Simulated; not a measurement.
The francium ion Fr76+, 11 electrons, occupied as [Ne] 3s1.

Method: scalar-relativistic Kohn-Sham, LDA (Slater exchange, VWN5 correlation), spin-polarised, spherical densities, finite nucleus; open shells are filled with parallel spins first (spin-orbit coupling, left out, can overturn this in heavy ions); Fermi nuclear charge, rms radius 5.6951 fm; computed with a radial shooting solver on a logarithmic mesh with Libxc functionals.

Energy parts (eV):
part                       energy
total                  -443098.86
kinetic                 534251.59
electron-nucleus      -1002050.01
Hartree                  29093.97
exchange-correlation     -4394.40

Orbitals (lengths in bohr, moments of r in powers of bohr; r(90%) holds 90 % of the orbital's charge):
| orbital | occ. | eigenvalue (eV) | r(90%) | <1/r> |
|---|---|---|---|---|
| 1s up | 1 | -108667.0 | 0.0273 | 111.3 |
| 1s down | 1 | -108660.2 | 0.0273 | 111.3 |
| 2s up | 1 | -25554.71 | 0.0955 | 26.56 |
| 2s down | 1 | -25548.21 | 0.0955 | 26.57 |
| 2p up | 3 | -22749.21 | 0.0916 | 22.81 |
| 2p down | 3 | -22743.20 | 0.0915 | 22.82 |
| 3s up | 1 | -10550.75 | 0.215 | 10.74 |
| 3s down | 0 | -10512.76 | 0.215 | 10.75 |

The highest occupied level is 3s up at -10550.8 eV. For comparison, the ionisation energy in NIST's Atomic Spectra Database is 10590 eV (theoretical). In exact Kohn-Sham theory the highest level is minus the ionisation energy, but local and semilocal functionals leave it too shallow, through self-interaction and a potential that decays too fast; potentials with the right tail come closer. The density falls to 0.001 e/bohr^3 at r = 0.42 bohr. The electron density at the nucleus is 4.366e+06 e/bohr^3 (large components only). The spin density at the nucleus is 77739 e/bohr^3 (1s 222, 2s -54, 3s 77571). Spin moment in Bohr magnetons: 1. Summed over all electrons, <r^2> = 0.05764 bohr^2, which gives a Langevin (diamagnetic) susceptibility term of -0.0457 x 10^-6 cm^3/mol.

Time and hardware: the run behind this needed 0.09 s (wall time) on one thread (processor not recorded).
